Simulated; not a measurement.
Task: Isoelectronic series with 42 electrons, each ion in its NIST ground configuration. Method: Dirac Kohn-Sham, PBEsol, spin-unpolarised, spherical densities, point nucleus; open shells fill j = l - 1/2 first; computed with a radial shooting solver on a logarithmic mesh with Libxc functionals. Total energies (hartree) and orbital eigenvalues (hartree):

| ion | configuration | E (hartree) | 4d5/2 | 4d3/2 | 4p3/2 |
|---|---|---|---|---|---|
| Mo | [Kr] 4d5 5s1 | -4047.03455 | -0.13320 | -0.14066 | -1.37983 |
| Sn8+ | [Kr] 4d6 | -6157.17234 | -5.45503 | -5.50515 | -7.89228 |
| Ce16+ | [Kr] 4d6 | -8770.3764 | -15.49204 | -15.64260 | -19.19056 |
| W32+ | [Kr] 4d6 | -15618.3817 | -48.00378 | -48.66862 | -54.54725 |
| Pb40+ | [Kr] 4d6 | -19938.4008 | -70.37415 | -71.54567 | -78.61990 |
| Th48+ | [Kr] 4d6 | -24940.3292 | -96.81559 | -98.73818 | -107.0396 |
| Cf56+ | [Kr] 4d6 | -30722.2880 | -127.3397 | -130.3297 | -139.8965 |
| Sg64+ | [Kr] 4d6 | -37434.0828 | -161.9610 | -166.4181 | -177.2942 |

Estimate the row of Dy24+ ([Kr] 4d6).

Result: E (hartree) -11912.0953; 4d5/2 -29.70281; 4d3/2 -30.04433; 4p3/2 -34.75096.

Time and hardware: 9 timed runs behind this needed 0.12 to 0.14 s of wall time each (median 0.12 s), on one thread (processor not recorded).
